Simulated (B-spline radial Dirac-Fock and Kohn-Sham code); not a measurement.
Binding energies of Th¹⁶⁺

System: the Th¹⁶⁺ ion, [Xe] 4f14 5d6; nuclear rms radius 5.7848 fm (A = 232).

Level of theory: relaxed Dirac-Fock hole states (ΔSCF) with Breit and QED corrections and a finite nucleus; a radial finite-basis atomic code. Correlation energy is missing from these numbers. Energies are counted from the vacuum level.

All terms are in eV, carry their sign (relaxation lowers the binding energy) and add up to the binding energy; ⟨r⟩ is the mean radius of the orbital in the initial state.

| subshell | −ε (Koopmans) | relaxation | Breit | QED | binding energy | ⟨r⟩ (bohr) |
| --- | --- | --- | --- | --- | --- | --- |
| K (1s) | 110734.7 | -94.21 | -444.53 | -236.83 | 109959.2 | 0.014 |
| L1 (2s) | 20938.3 | -53.32 | -54.54 | -38.62 | 20791.8 | 0.058 |
| L2 (2p1/2) | 20159.2 | -58.93 | -90.15 | -2.61 | 20007.5 | 0.048 |
| L3 (2p3/2) | 16721.6 | -53.33 | -49.04 | -4.91 | 16614.3 | 0.057 |
| M1 (3s) | 5547.5 | -26.99 | -10.73 | -9.09 | 5500.7 | 0.152 |
| M2 (3p1/2) | 5194.9 | -28.49 | -18.11 | -0.88 | 5147.4 | 0.143 |
| M3 (3p3/2) | 4398.6 | -25.46 | -9.18 | -1.31 | 4362.7 | 0.161 |
| M4 (3d3/2) | 3839.2 | -29.01 | -7.98 | 0.64 | 3802.9 | 0.139 |
| M5 (3d5/2) | 3677.1 | -27.99 | -5.26 | 0.23 | 3644.1 | 0.144 |
| N1 (4s) | 1653.4 | -8.99 | -2.48 | -2.40 | 1639.5 | 0.331 |
| N2 (4p1/2) | 1494.4 | -9.11 | -4.25 | -0.18 | 1480.8 | 0.330 |
| N3 (4p3/2) | 1285.9 | -7.63 | -1.89 | -0.30 | 1276.1 | 0.364 |
| N4 (4d3/2) | 1030.2 | -7.94 | -1.37 | 0.18 | 1021.1 | 0.362 |
| N5 (4d5/2) | 991.3 | -7.48 | -0.72 | 0.08 | 983.2 | 0.373 |
| N6 (4f5/2) | 655.3 | -8.10 | -0.05 | 0.16 | 647.3 | 0.364 |
| N7 (4f7/2) | 645.5 | -7.86 | 0.23 | 0.12 | 637.9 | 0.369 |
| O1 (5s) | 585.9 | -1.44 | -0.61 | -0.61 | 583.2 | 0.687 |
| O2 (5p1/2) | 520.2 | -1.38 | -0.99 | -0.04 | 517.8 | 0.711 |
| O3 (5p3/2) | 468.7 | -1.07 | -0.42 | -0.06 | 467.1 | 0.775 |
| O4,5 (5d) | 366.6 | -0.83 | -0.16 | 0.03 | 365.7 | 0.862 |

For the deepest level, K (1s), the Breit terms make up -0.404 % of the binding energy, QED -0.215 % and orbital relaxation -0.086 %.

Spin-orbit splittings: 2p 3393.1 eV, 3p 784.7 eV, 3d 158.8 eV, 4p 204.7 eV, 4d 37.93 eV, 4f 9.36 eV, 5p 50.66 eV.

Going to the tabulated ground configuration of the next ion removes an electron from O4,5 (5d), computed at 365.7 eV. NIST lists 362 ± 3 eV as the ionisation energy of this species (theoretical), -3.69 eV from the computed value. Where a p, d or f shell is open in either ion the computed value averages over both j values and all terms, while the table refers to the lowest levels; that difference holds spin-orbit splitting (largest in heavy or highly charged ions), term energies where several electrons share open shells, and correlation, and it can reach 10 % or more.
